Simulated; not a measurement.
All-electron atom: At- in [Rn]. Method: scalar-relativistic Kohn-Sham, PBEsol, spin-polarised, spherical densities, point nucleus; Watson sphere of charge +1 and radius 5.2 bohr; computed with a radial shooting solver on a logarithmic mesh with Libxc functionals.

Local quantities along the radius. ELF = 1/(1 + alpha^2) is the electron localisation function; alpha = (tau - tau_W)/tau_unif compares the Pauli kinetic energy density with that of the uniform gas (summed over spins). tau is taken from the large components.

r (bohr),ELF,alpha
0.001276,0.999,0.02393
0.001743,0.999,0.02791
0.002362,0.999,0.03413
0.003227,0.998,0.04489
0.004373,0.996,0.06383
0.005975,0.990,0.1023
0.008097,0.967,0.1847
0.01106,0.869,0.3881
0.01499,0.588,0.8373
0.02032,0.345,1.377
0.02776,0.429,1.153
0.03762,0.682,0.6828
0.05139,0.721,0.6222
0.06965,0.454,1.097
0.09516,0.399,1.228
0.129,0.685,0.6789
0.1762,0.565,0.8770
0.2388,0.304,1.512
0.3262,0.676,0.6930
0.4421,0.628,0.7699
0.604,0.315,1.476
0.8186,0.604,0.8091
1.118,0.582,0.8476
1.516,0.354,1.350
2.07,0.549,0.9055
2.806,0.721,0.6221
3.834,0.604,0.8096
5.195,0.292,1.557
7.098,0.040,4.909
9.619,0.001,28.16

On this mesh the ELF has minima near r = 0.020, 0.082, 0.24, 0.60, 1.5 bohr, which separate the shells, and maxima near 0.044 (0.74), 0.15 (0.70), 0.38 (0.72), 0.95 (0.66), 2.8 (0.72).

Self-consistent cycle (total energy in hartree, residual of the potential): 1: -22878.62173, 5e+00; 2: -22878.99899, 3e+00; 3: -22878.73939, 7e-01; 4: -22878.63092, 5e-02; 5: -22878.63978, 7e-03; 6: -22878.64216, 4e-04; 7: -22878.64218, 4e-04; 8: -22878.64218, 3e-04; 9: -22878.64218, 3e-05; 10: -22878.64218, 1e-05; 11: -22878.64218, 1e-07; 12: -22878.64218, 4e-08; 13: -22878.64218, 2e-08; 14: -22878.64218, 8e-10.

Run time: the calculation behind this took 0.7 s on one thread (processor not recorded).
